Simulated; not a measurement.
Consider the ligand exchange at the Si–C bond: `BC[SiH2]BO` + CH₃SH → `CS[SiH2]BO` + `BC`.

Isolated molecules relaxed with PBE0-D4/def2-TZVP; ΔE leaves out vibrations. CBS: MP2 limit from def2 TZ/QZ plus the TZ coupled-cluster correction, frozen cores. This one scheme is used for every species. DFT in def2-TZVPP. B3LYP here is the variant with VWN-RPA as its local correlation; programs differ in this. One conformer a species, not always the lowest.

`BC[SiH2]BO`:

Cartesian coordinates in Å:
```
B -0.073 1.274 1.747
C -0.616 1.204 0.321
Si 0.801 0.081 -0.310
B 0.120 -1.573 -1.259
O -1.203 -1.832 -1.207
H -0.403 0.463 2.565
H 0.755 2.090 2.045
H -0.574 2.115 -0.276
H -1.547 0.657 0.163
H 1.742 0.872 -1.149
H 1.608 -0.382 0.868
H 0.852 -2.328 -1.848
H -1.462 -2.641 -1.659
```

CH₃SH:

```xyz
6

C     0.266   -0.217   -0.352
S    -1.095   -0.086    0.828
H     0.226    0.576   -1.098
H     0.139   -1.175   -0.856
H     1.232   -0.215    0.151
H    -0.768    1.117    1.326
```

`CS[SiH2]BO`:

Cartesian coordinates in Å:
```
C -1.219 1.492 -0.507
S -0.762 0.288 -1.786
Si 0.050 -1.251 -0.545
B 1.592 -0.505 0.549
O 1.534 -0.360 1.891
H -1.678 2.337 -1.019
H -0.346 1.849 0.040
H -1.946 1.070 0.189
H 0.471 -2.324 -1.486
H -1.018 -1.796 0.355
H 2.602 -0.116 0.032
H 0.720 -0.684 2.287
```

`BC`:

```xyz
7

B    -0.158   -0.620   -0.603
C     0.110    0.527    0.402
H    -1.264   -1.054   -0.761
H     0.743   -1.144   -1.194
H    -0.737    1.188    0.591
H     0.293   -0.005    1.353
H     1.013    1.109    0.212
```

Is it downhill or uphill in electronic energy at CCSD(T)/CBS, and by how much? (An estimate is asked.)

The calculation gave: Downhill: ΔE = -0.42 eV.

What do these levels give: PBE-D4, r2SCAN-D4, PBE0, B3LYP, HF/def2-TZVPP, MP2/def2-TZVPP, CCSD/def2-TZVPP, HF/def2-QZVPP, MP2/def2-QZVPP, HF/CBS(def2), MP2/CBS(def2), CCSD/CBS(def2)? (Estimate.)

Computed: PBE-D4 -0.39, r2SCAN-D4 -0.41, PBE0 -0.39, B3LYP -0.43, HF/def2-TZVPP -0.53, MP2/def2-TZVPP -0.42, CCSD/def2-TZVPP -0.40, HF/def2-QZVPP -0.52, MP2/def2-QZVPP -0.43, HF/CBS(def2) -0.52, MP2/CBS(def2) -0.45, CCSD/CBS(def2) -0.42 eV.

Largest T1 diagnostic among the species: 0.014.

In def2-TZVPP, CCSD(T) changes the Hartree–Fock value by +0.14 eV (the triples alone add +0.01 eV) and MP2 changes it by +0.11 eV.

Wall-clock times of runs on species here (6 to 13 atoms): PBE-D4/def2-TZVPP single point (4 runs), 0.4 to 3.2 s each on 2 to 4 threads; PBE0-D4/def2-TZVPP single point (4 runs), 0.35 to 4.4 s each on 2 to 4 threads; CCSD(T)/def2-QZVPP single point (2 runs), 6.5 to 14 s each on 2 to 4 threads, plus one NVIDIA H100 GPU for one of the runs; PBE0-D4/def2-TZVP vibrational analysis (2 runs), 7.5 to 38 s each on 2 to 4 threads; MP2/def2-QZVPP single point (2 runs), 27 to 41 s each on 4 threads; CCSD(T)/def2-TZVPP single point (4 runs), 1.4 s to 4 min each on 2 to 4 threads. They ran on various Arm Neoverse and Intel Xeon processors (where recorded). Some hosts and some GPUs were shared with other jobs. The program was a development build.
